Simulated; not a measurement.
Cn I, configuration [Rn] 5f14 6d8 7s2 7p2 (a chosen configuration; the ground configuration is not known).

Method: scalar-relativistic Kohn-Sham, PBE, spin-polarised, spherical densities, finite nucleus; open shells are filled with parallel spins first (spin-orbit coupling, left out, can overturn this in heavy ions); Fermi nuclear charge, rms radius 6.07 fm (estimated from 0.836 A^(1/3) + 0.57 fm); computed with a radial shooting solver on a logarithmic mesh with Libxc functionals.

Energy parts (eV):
| part | energy |
|---|---|
| total | -1276443.22 |
| kinetic | 1689033.81 |
| electron-nucleus | -3400934.75 |
| Hartree | 454022.83 |
| exchange-correlation | -18565.10 |

Orbitals (lengths in bohr, moments of r in powers of bohr):
orbital	occ.	eigenvalue (eV)	<r>	<r^2>
1s up	1	-192155.6	0.009809	0.0001407
1s down	1	-192155.6	0.009809	0.0001407
2s up	1	-39118.11	0.04119	0.002044
2s down	1	-39118.02	0.04119	0.002044
2p up	3	-29396.62	0.04156	0.002131
2p down	3	-29396.54	0.04156	0.002131
3s up	1	-10483.27	0.1076	0.01331
3s down	1	-10483.23	0.1076	0.01331
3p up	3	-7889.803	0.1173	0.01600
3p down	3	-7889.763	0.1173	0.01600
3d up	5	-6313.448	0.1083	0.01369
3d down	5	-6313.384	0.1083	0.01369
4s up	1	-2993.754	0.2295	0.05948
4s down	1	-2993.677	0.2295	0.05948
4p up	3	-2154.658	0.2577	0.07541
4p down	3	-2154.590	0.2577	0.07541
4d up	5	-1554.937	0.2662	0.08139
4d down	5	-1554.856	0.2662	0.08139
4f up	7	-998.1074	0.2527	0.07360
4f down	7	-998.0295	0.2527	0.07360
5s up	1	-777.7289	0.4531	0.2295
5s down	1	-777.5509	0.4531	0.2296
5p up	3	-498.7789	0.5246	0.3087
5p down	3	-498.6240	0.5246	0.3087
5d up	5	-280.7248	0.5921	0.3968
5d down	5	-280.5697	0.5920	0.3966
5f up	7	-81.4345	0.7092	0.5847
5f down	7	-81.1591	0.7079	0.5821
6s up	1	-144.5773	0.9267	0.9561
6s down	1	-143.9788	0.9249	0.9523
6p up	3	-69.8915	1.160	1.504
6p down	3	-68.8382	1.156	1.496
6d up	5	-15.4528	1.647	3.126
6d down	3	-14.0079	1.640	3.102
7s up	1	-14.6540	2.289	5.899
7s down	1	-13.0976	2.290	5.915
7p up	2	-3.6456	3.627	15.19
7p down	0	-2.2380	3.721	16.08

The highest occupied level is 7p up at -3.646 eV. The density falls to 0.001 e/bohr^3 at r = 4.90 bohr. Summed over all electrons, <r^2> = 95.17 bohr^2, which gives a Langevin (diamagnetic) susceptibility term of -75.4 x 10^-6 cm^3/mol. Spin moment in Bohr magnetons: 4. The electron density at the nucleus is 4.054e+07 e/bohr^3 (large components only).

Timing: the run behind this took 0.39 s of wall time on one thread (processor not recorded).
